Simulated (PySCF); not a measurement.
PySCF input (TPSSh/def2-TZVPD):

```python
from pyscf import gto, scf, dft

mol = gto.M(
    atom='''
    O     0.25400641    0.26960197    0.01038281
    H    -0.60530210   -0.16674528   -0.00407789
    H     0.89953523   -0.44384545   -0.02398374
    H    -2.32628439   -1.54622504   -0.05500082
    ''',
    basis='def2-tzvpd',
    charge=0,
    spin=1,
    verbose=4,
)

mf = dft.UKS(mol, xc='tpssh').density_fit(auxbasis='def2-universal-jkfit')
mf.grids.level = 3
mf.conv_tol = 1e-9
mf.max_cycle = 100
mf.max_memory = 1500
mf.kernel()
if not mf.converged:
    mf = mf.newton()
    mf.kernel(mf.make_rdm1())
for _ in range(2):
    mo, _, stable, _ = mf.stability(return_status=True)
    if stable:
        break
    mf.kernel(mf.make_rdm1(mo, mf.mo_occ))
mf.analyze()
```

End of the output:

```
Extra cycle  E= -76.9593789253826  delta_E= -3.73e-11  |g|= 5.23e-06  |ddm|= 9.54e-06
converged SCF energy = -76.9593789253826  <S^2> = 0.7500711  2S+1 = 2.0000711
uhf_internal: lowest eigs of H = [0.3922437  0.50816069 0.51082008]
<class 'pyscf.df.df_jk.DFUKS'> wavefunction is stable in the internal stability analysis
**** SCF Summaries ****
Total Energy =                         -76.959378925382552
Nuclear Repulsion Energy =              10.871700557123228
One-electron Energy =                 -126.907499707477569
Two-electron Energy =                   39.076420224971784
Two-electron Coulomb Energy =           48.716358985277083
DFT Exchange-Correlation Energy =       -9.639938760305300
HOMO-LUMO gap [eV] =                     6.088891289793101
**** MO energy ****
                             alpha | beta                alpha | beta
MO #1   energy= -19.058239663801   | -19.0578756941395  occ= 1 | 1
MO #2   energy= -0.992226112281756 | -0.991330806619764 occ= 1 | 1
MO #3   energy= -0.514833652242643 | -0.513897366873671 occ= 1 | 1
MO #4   energy= -0.373598461003063 | -0.37082218601666  occ= 1 | 1
MO #5   energy= -0.326414661649858 | -0.29403608692585  occ= 1 | 1
MO #6   energy= -0.294253653842768 | -0.0702734573663761 occ= 1 | 0
MO #7   energy= 0.00365351903371192 | 0.0190861968891554 occ= 0 | 0
MO #8   energy= 0.0539508284419197 | 0.0729178825732742 occ= 0 | 0
MO #9   energy= 0.0641980244928196 | 0.0769840841446363 occ= 0 | 0
MO #10  energy= 0.0820453197259917 | 0.0999232787923778 occ= 0 | 0
MO #11  energy= 0.103630291196236  | 0.146377012606019  occ= 0 | 0
MO #12  energy= 0.112144753319351  | 0.149915329345     occ= 0 | 0
MO #13  energy= 0.11915220696488   | 0.166199960993545  occ= 0 | 0
MO #14  energy= 0.162925628726516  | 0.183667632402679  occ= 0 | 0
MO #15  energy= 0.198611740530824  | 0.210914393833707  occ= 0 | 0
MO #16  energy= 0.207163644645438  | 0.243660356333074  occ= 0 | 0
MO #17  energy= 0.226378905083741  | 0.261709098067585  occ= 0 | 0
MO #18  energy= 0.252902779161926  | 0.276278561756115  occ= 0 | 0
MO #19  energy= 0.270735749399433  | 0.288600206058015  occ= 0 | 0
MO #20  energy= 0.311068934770132  | 0.324137839014759  occ= 0 | 0
MO #21  energy= 0.337311452898933  | 0.361066924127287  occ= 0 | 0
MO #22  energy= 0.423737256027199  | 0.436141881047293  occ= 0 | 0
MO #23  energy= 0.437506405557674  | 0.451214020934585  occ= 0 | 0
MO #24  energy= 0.450291908271947  | 0.466068198784427  occ= 0 | 0
MO #25  energy= 0.489529409180347  | 0.523567384909978  occ= 0 | 0
MO #26  energy= 0.523794056637572  | 0.534571790745885  occ= 0 | 0
MO #27  energy= 0.531873787237496  | 0.574758547192226  occ= 0 | 0
MO #28  energy= 0.653318438492491  | 0.655085944405599  occ= 0 | 0
MO #29  energy= 0.697073597266795  | 0.699659969457699  occ= 0 | 0
MO #30  energy= 0.724140705273451  | 0.728424203739789  occ= 0 | 0
MO #31  energy= 0.770297970600247  | 0.782251370525287  occ= 0 | 0
MO #32  energy= 0.892651707884418  | 0.89554684442097   occ= 0 | 0
MO #33  energy= 1.02640902225313   | 1.03274544091973   occ= 0 | 0
MO #34  energy= 1.46259990243603   | 1.50117389231183   occ= 0 | 0
MO #35  energy= 1.46539281910217   | 1.58308430767757   occ= 0 | 0
MO #36  energy= 1.50149744986809   | 1.58467185090489   occ= 0 | 0
MO #37  energy= 1.52102914902793   | 1.67900071531022   occ= 0 | 0
MO #38  energy= 1.58513967082177   | 1.68939882164278   occ= 0 | 0
MO #39  energy= 1.58770497398623   | 1.68969580696815   occ= 0 | 0
MO #40  energy= 1.71542956760182   | 1.71703205505735   occ= 0 | 0
MO #41  energy= 1.73908066805973   | 1.74066317485078   occ= 0 | 0
MO #42  energy= 1.84641084370747   | 1.85043253487794   occ= 0 | 0
MO #43  energy= 2.08329073176395   | 2.08374368055134   occ= 0 | 0
MO #44  energy= 2.15000693979862   | 2.15037610145127   occ= 0 | 0
MO #45  energy= 2.28361161440062   | 2.28838862055299   occ= 0 | 0
MO #46  energy= 2.3064618192272    | 2.49313137469841   occ= 0 | 0
MO #47  energy= 2.52290652894601   | 2.52683578238691   occ= 0 | 0
MO #48  energy= 2.55815963854142   | 2.55938462483915   occ= 0 | 0
MO #49  energy= 2.75033024705657   | 2.75242107776999   occ= 0 | 0
MO #50  energy= 2.80157805239618   | 2.80428624557012   occ= 0 | 0
MO #51  energy= 2.82089484367115   | 2.82179334863092   occ= 0 | 0
MO #52  energy= 3.18783260503659   | 3.19086573865168   occ= 0 | 0
MO #53  energy= 3.79580250926241   | 3.79650654427887   occ= 0 | 0
MO #54  energy= 4.02289838532322   | 4.02323118284552   occ= 0 | 0
MO #55  energy= 5.13514824033593   | 5.13583113176546   occ= 0 | 0
MO #56  energy= 5.27456337358484   | 5.27528893576267   occ= 0 | 0
MO #57  energy= 5.44980854064865   | 5.45034773374088   occ= 0 | 0
MO #58  energy= 5.49632406964962   | 5.49699185095362   occ= 0 | 0
MO #59  energy= 5.52865596770958   | 5.52934611361928   occ= 0 | 0
MO #60  energy= 6.09059313909305   | 6.09163491309089   occ= 0 | 0
MO #61  energy= 6.31046188484701   | 6.3111905426801    occ= 0 | 0
MO #62  energy= 6.4480639168258    | 6.44905635425518   occ= 0 | 0
MO #63  energy= 6.519293479855     | 6.52009321911735   occ= 0 | 0
MO #64  energy= 6.52047618377518   | 6.5218000002444    occ= 0 | 0
MO #65  energy= 7.02548114046787   | 7.02635397959515   occ= 0 | 0
MO #66  energy= 7.12801939038427   | 7.12918639481033   occ= 0 | 0
MO #67  energy= 43.8455513632314   | 43.8460070190517   occ= 0 | 0

To work with the spin densities directly, `use mulliken_meta_spin()` only printing them here.

 ** Mulliken spin pop alpha/beta on meta-lowdin orthogonal AOs **
 ** Mulliken Spin Density (per AO)  **
spin_pop of  0 O 1s       -0.00000
spin_pop of  0 O 2s       -0.00014
spin_pop of  0 O 3s       -0.00002
spin_pop of  0 O 4s        0.00011
spin_pop of  0 O 5s        0.00014
spin_pop of  0 O 6s        0.00005
spin_pop of  0 O 2px       0.00580
spin_pop of  0 O 2py       0.00483
spin_pop of  0 O 2pz       0.00005
spin_pop of  0 O 3px       0.00004
spin_pop of  0 O 3py      -0.00004
spin_pop of  0 O 3pz      -0.00002
spin_pop of  0 O 4px       0.00018
spin_pop of  0 O 4py       0.00009
spin_pop of  0 O 4pz      -0.00000
spin_pop of  0 O 5px       0.00004
spin_pop of  0 O 5py       0.00002
spin_pop of  0 O 5pz      -0.00001
spin_pop of  0 O 3dxy      0.00002
spin_pop of  0 O 3dyz     -0.00000
spin_pop of  0 O 3dz^2     0.00002
spin_pop of  0 O 3dxz     -0.00000
spin_pop of  0 O 3dx2-y2   -0.00001
spin_pop of  0 O 4dxy      0.00000
spin_pop of  0 O 4dyz     -0.00001
spin_pop of  0 O 4dz^2    -0.00000
spin_pop of  0 O 4dxz     -0.00000
spin_pop of  0 O 4dx2-y2   -0.00001
spin_pop of  0 O 5dxy      0.00004
spin_pop of  0 O 5dyz     -0.00000
spin_pop of  0 O 5dz^2     0.00001
spin_pop of  0 O 5dxz     -0.00000
[...]
```
